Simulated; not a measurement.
In+, 48 electrons, occupied as [Kr] 4d10 5d2 (not the ground configuration). Calculated with a radial shooting solver on a logarithmic mesh with Libxc functionals: Dirac Kohn-Sham, exchange-only B88, spin-unpolarised, spherical densities, finite nucleus; open shells fill j = l - 1/2 first; Fermi nuclear charge, rms radius 4.6156 fm.

Normalised radial functions P(r) = r R(r) (large component), r in bohr:

| r | 3d5/2 | 4d3/2 | 4d5/2 |
|---|---|---|---|
| 0.001195 | 0.0000 | 0.0000 | 0.0000 |
| 0.001392 | 0.0000 | 0.0000 | 0.0000 |
| 0.00162 | 0.0000 | 0.0000 | 0.0000 |
| 0.001886 | 0.0000 | 0.0000 | 0.0000 |
| 0.002213 | 0.0000 | 0.0000 | 0.0000 |
| 0.002577 | 0.0001 | 0.0000 | 0.0000 |
| 0.003 | 0.0001 | 0.0001 | 0.0000 |
| 0.003492 | 0.0001 | 0.0001 | 0.0001 |
| 0.004065 | 0.0002 | 0.0001 | 0.0001 |
| 0.004733 | 0.0003 | 0.0002 | 0.0001 |
| 0.00551 | 0.0005 | 0.0003 | 0.0002 |
| 0.006414 | 0.0008 | 0.0004 | 0.0003 |
| 0.007467 | 0.0013 | 0.0006 | 0.0005 |
| 0.008763 | 0.0020 | 0.0009 | 0.0007 |
| 0.0102 | 0.0031 | 0.0014 | 0.0011 |
| 0.01188 | 0.0048 | 0.0021 | 0.0018 |
| 0.01383 | 0.0073 | 0.0031 | 0.0027 |
| 0.0161 | 0.0111 | 0.0046 | 0.0041 |
| 0.01874 | 0.0167 | 0.0069 | 0.0061 |
| 0.02181 | 0.0251 | 0.0102 | 0.0092 |
| 0.02539 | 0.0373 | 0.0150 | 0.0137 |
| 0.02956 | 0.0551 | 0.0219 | 0.0201 |
| 0.03469 | 0.0821 | 0.0323 | 0.0300 |
| 0.04039 | 0.1185 | 0.0462 | 0.0432 |
| 0.04702 | 0.1690 | 0.0653 | 0.0615 |
| 0.05474 | 0.2373 | 0.0910 | 0.0863 |
| 0.06372 | 0.3279 | 0.1245 | 0.1188 |
| 0.07418 | 0.4444 | 0.1671 | 0.1603 |
| 0.08636 | 0.5895 | 0.2192 | 0.2114 |
| 0.1005 | 0.7631 | 0.2800 | 0.2713 |
| 0.117 | 0.9612 | 0.3467 | 0.3375 |
| 0.1374 | 1.1854 | 0.4173 | 0.4082 |
| 0.1599 | 1.3964 | 0.4758 | 0.4676 |
| 0.1861 | 1.5829 | 0.5143 | 0.5080 |
| 0.2167 | 1.7195 | 0.5190 | 0.5158 |
| 0.2523 | 1.7811 | 0.4768 | 0.4776 |
| 0.2937 | 1.7502 | 0.3773 | 0.3830 |
| 0.3419 | 1.6221 | 0.2176 | 0.2283 |
| 0.398 | 1.4090 | 0.0043 | 0.0195 |
| 0.4634 | 1.1385 | -0.2442 | -0.2258 |
| 0.5438 | 0.8335 | -0.5129 | -0.4933 |
| 0.633 | 0.5649 | -0.7404 | -0.7219 |
| 0.737 | 0.3460 | -0.9085 | -0.8935 |
| 0.8579 | 0.1889 | -0.9950 | -0.9850 |
| 0.9988 | 0.0906 | -0.9947 | -0.9905 |
| 1.163 | 0.0376 | -0.9196 | -0.9211 |
| 1.354 | 0.0132 | -0.7919 | -0.7978 |
| 1.576 | 0.0039 | -0.6366 | -0.6455 |
| 1.835 | 0.0009 | -0.4770 | -0.4870 |
| 2.153 | 0.0002 | -0.3242 | -0.3337 |
| 2.506 | 0.0000 | -0.2061 | -0.2139 |
| 2.918 | 0.0000 | -0.1190 | -0.1248 |
| 3.397 | 0.0000 | -0.0619 | -0.0657 |
| 3.954 | 0.0000 | -0.0286 | -0.0307 |
| 4.603 | 0.0000 | -0.0114 | -0.0124 |
| 5.359 | 0.0000 | -0.0038 | -0.0042 |
| 6.239 | 0.0000 | -0.0011 | -0.0012 |
| 7.263 | 0.0000 | -0.0002 | -0.0003 |
| 8.523 | 0.0000 | 0.0000 | 0.0000 |
| 9.922 | 0.0000 | 0.0000 | 0.0000 |
| 11.55 | 0.0000 | 0.0000 | 0.0000 |
| 13.45 | 0.0000 | 0.0000 | 0.0000 |
| 15.65 | 0.0000 | 0.0000 | 0.0000 |

3d5/2: eigenvalue -444.40 eV, 0 radial nodes, <r> = 0.326 bohr, 90 % of the charge inside 0.514 bohr. 4d3/2: eigenvalue -34.152 eV, 1 radial node at r = 0.399 bohr, <r> = 1.15 bohr, 90 % of the charge inside 1.80 bohr. 4d5/2: eigenvalue -33.271 eV, 1 radial node at r = 0.403 bohr, <r> = 1.17 bohr, 90 % of the charge inside 1.82 bohr.

Cost: the run behind this took 0.12 s (wall time) on one thread of Arm Neoverse V2. The host was shared with other jobs, which can slow a run.
